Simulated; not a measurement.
Consider the isomerisation: `S[SiH2][CH2][GeH3]` → `C[SiH2][GeH2][SH]`.

Program: an electronic-structure code. Geometries: PBE0-D4/def2-TZVP. ΔE: electronic, gas phase. CCSD(T)/CBS adds triple-zeta CCSD(T) − MP2 to the extrapolated MP2 energy (def2 sets, frozen cores). DFT in def2-TZVPP. B3LYP here is the variant with VWN-RPA as its local correlation; programs differ in this. For Ge outer-core shells are correlated without core-valence functions, which leaves a few kJ/mol of doubt a bond. Scalar relativity is left out up to krypton. One conformer a species, not always the lowest.

```tsv
level	ΔE (kcal/mol)
PBE	-6.2
r2SCAN	-4.4
B3LYP	-5.4
MP2/def2-TZVPP	-1.4
```

(1) What does CCSD(T)/CBS give? (An estimate is asked.)

Largest T1 diagnostic among the species: 0.011.

Answers

(1) The program gave: -2.4 kcal/mol. The listed levels differ from it by -3.8, -2.0, -3.0, 1.0 kcal/mol.

From PBE to PBE0 (25 % exact exchange), in def2-TZVPP and without D4, ΔE moves by +0.9 kcal/mol. In def2-TZVPP, CCSD(T) changes the Hartree–Fock value by +0.8 kcal/mol (the triples alone add +0.1 kcal/mol) and MP2 changes it by +1.8 kcal/mol. The D4 term adds +0.8 kcal/mol with B3LYP and +0.4 kcal/mol with PBE0; it sums over pairs of atoms, weighted by their polarisabilities, and B3LYP, whose exchange is more repulsive, gets the larger term.

CCSD(T)/CBS has its own doubt, a few kJ/mol and more with outer-core shells, so smaller differences from it don't rank the levels.

Wall-clock times of runs on species here (12 atoms): PBE0-D4/def2-TZVPP single point (2 runs), 2.7 to 5.5 s each; PBE0-D4/def2-TZVP relaxation (2 runs), 24 to 46 s each; PBE0-D4/def2-TZVP vibrational analysis, 2.8 min; CCSD(T)/def2-TZVPP single point (2 runs), 1.9 to 5.3 min each. They ran on 4 threads of Arm Neoverse V1 or Intel Xeon Platinum 8581C. The hosts were shared, and the program was a development build.
